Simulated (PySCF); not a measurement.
Choosing a molecule for a target property.

Each SMILES stands for a single optimised conformer of the isolated species, non-relativistic unless stated; the electronic structure was computed with PySCF and density fitting.

Dipoles, sizes and rotational constants follow the conformer. The torsions of the flexible species, by atom-mapped SMILES:
- `[CH:1]#[C:2][CH2:3][n:4]1[n:5][n:6][c:7]([CH3:8])[c:9]1[CH3:10]`: C2–C3–N4–N5 114°
- `[N:1]#[C:2][C@@H:3]([F:4])/[C:5]([F:6])=[CH:7]/[F:8]`: C2–C3–C5–F6 84°
- `[CH3:1][CH2:2][SiH2:3][C@:4]([CH3:5])([F:6])[CH:7]([Cl:8])[Cl:9]`: C1–C2–Si3–C4 -179°, C2–Si3–C4–C5 80°, Si3–C4–C7–Cl8 -174°
- `[OH:1][CH2:2][n+:3]1[cH:4][cH:5][s:6][cH:7]1`: O1–C2–N3–C4 39°, H–O1–C2–N3 87°

(1) Wanted: HOMO energy below -8.3 eV (PBE0/pcSseg-1) and dipole moment below 4 D (PBE0/pcSseg-1), at GFN2-xTB geometries. Which candidate meets both?
A. `C(C#C)n1c(c(C)nn1)C`
B. `CN1CCN1C`
C. `N#C[C@@H](F)/C(F)=C/F`
D. `CC[SiH2][C@](C)(F)C(Cl)Cl`

(2) Wanted: smallest rotational constant below 1 GHz (GFN2-xTB) and HOMO–LUMO gap above 7 eV (PBE0/pcSseg-1), at GFN2-xTB geometries. Which candidate meets both?
A. `Cc1nnn(CC#C)c1C`
B. `CN1CCN1C`
C. `CC[SiH2][C@](C)(F)C(Cl)Cl`
D. `N#C[C@@H](F)/C(F)=C/F`
E. `OC[N+]1=CSC=C1`

Answers

(1) D. Computed values:
| species | HOMO energy | dipole moment |
| --- | --- | --- |
| CC[SiH2][C@](C)(F)C(Cl)Cl | -8.35 eV | 2.14 D |
| N#C[C@@H](F)/C(F)=C/F | -8.23 eV | 2.37 D |
| C(C#C)n1c(c(C)nn1)C | -6.90 eV | 4.75 D |
| CN1CCN1C | -5.50 eV | 0.77 D |

(2) C. Computed values:
| species | smallest rotational constant | HOMO–LUMO gap |
| --- | --- | --- |
| CC[SiH2][C@](C)(F)C(Cl)Cl | 0.470 GHz | 8.38 eV |
| Cc1nnn(CC#C)c1C | 0.804 GHz | 6.94 eV |
| N#C[C@@H](F)/C(F)=C/F | 1.169 GHz | 7.04 eV |
| OC[N+]1=CSC=C1 | 1.235 GHz | 6.33 eV |
| CN1CCN1C | 2.465 GHz | 7.19 eV |

Time and hardware: 5 timed runs behind this (PBE0/pcSseg-1 NMR shielding; inputs of 10 to 20 atoms) took 11 s to 2 min of wall time each (median 28 s), on one thread of Arm Neoverse V1 or Intel Xeon Platinum 8259CL (where recorded). Some hosts were shared, so the times are rough.
